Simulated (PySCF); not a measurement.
**XPS shifts beside NMR shieldings**

Species: 2H-pyran-2-one, C₅H₄O₂.
Geometry (GFN2-xTB, Å), atoms numbered from 1 in this order:
```xyz
11
C5H4O2 angstrom
O     -1.905   -1.932   -0.183
C     -1.040   -1.099   -0.104
C     -1.233    0.334   -0.004
C     -0.184    1.181    0.079
C      1.142    0.663    0.070
C      1.293   -0.675   -0.025
O      0.278   -1.529   -0.110
H     -2.257    0.671    0.000
H     -0.334    2.248    0.153
H      1.995    1.314    0.137
H      2.252   -1.174   -0.040
```

Binding energies: PySCF, delta-SCF UKS SCAN, pcX-2 on the ionised atom, pcseg-1 elsewhere, spin-free X2C. Shieldings: GIAO PBE0/pcSseg-1, non-relativistic, same geometry.

| atom | isotropic shielding (ppm) |
| --- | --- |
| C2 | 23.6 |
| C3 | 63.0 |
| C4 | 38.2 |
| C5 | 76.8 |
| C6 | 25.3 |

Q: What are the C 1s binding energies of these atoms?

A: 
```
atom                 environment  C 1s (eV)  isotropic shielding (ppm)
  C3  unsaturated ring CH carbon     290.89                       63.0
  C5  unsaturated ring CH carbon     291.11                       76.8
  C4  unsaturated ring CH carbon     291.57                       38.2
  C6  unsaturated ring CH carbon     292.70                       25.3
  C2        ring carbonyl carbon     294.38                       23.6
```

Q: Among the listed atoms, is the one with the highest binding energy also the least shielded?

A: Yes: C2 has both (294.38 eV, 23.6 ppm).

By binding energy: C3 < C5 < C4 < C6 < C2. By shielding: C2 < C6 < C4 < C3 < C5.

The unrestricted hole states depart most from a pure doublet (⟨S²⟩ = 0.75; over 0.85 named) for C 1s of C4 (0.89) and C 1s of C6 (0.90), which makes these values less certain. Isolated species at its GFN2-xTB geometry, gas phase.

Of two timed runs behind this (inputs of 11 atoms), the shorter took 9.2 s of wall time and the longer 66 s, on one thread (processor not recorded). For example: PBE0/pcSseg-1 NMR shielding, 9.2 s.
